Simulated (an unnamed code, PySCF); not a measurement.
This unnamed-code input computes a r2SCAN/def2-TZVPD energy:

Unnamed-code input:
```yaml
crystal:
  periodic: [false, false, false]
  atoms:
    - {symbol: As, position_ang: [-0.00000000, -0.00000000, -0.04516217]}
    - {symbol: H, position_ang: [0.00000000, 0.00000000, 1.49035146]}
basis:
  gaussian:
    orbitals: def2-TZVPD
hamiltonian:
  xc: {name: r2SCAN}
magnetization: {spin_polarized: true, initial_magnetization: 2}
output: {forces: true}
```

Q: Write the same calculation for PySCF and say what it gives.

A: 
```python
from pyscf import gto, scf, dft

mol = gto.M(
    atom='''
    As   -0.00000000   -0.00000000   -0.04516217
    H     0.00000000    0.00000000    1.49035146
    ''',
    basis='def2-tzvpd',
    charge=0,
    spin=2,
    symmetry='C2v',
    verbose=4,
)

mf = dft.UKS(mol, xc='r2scan').density_fit(auxbasis='def2-universal-jkfit')
mf.grids.level = 4
mf.conv_tol = 1e-9
mf.max_cycle = 100
mf.max_memory = 1500
mf.kernel()
if not mf.converged:
    mf = mf.newton()
    mf.kernel(mf.make_rdm1())
mf.analyze()
```
It gives -2236.40973 Eh, and the unnamed code -2236.40970 Eh, a difference of 0.02 mEh, from the treatment of integrals and grids.
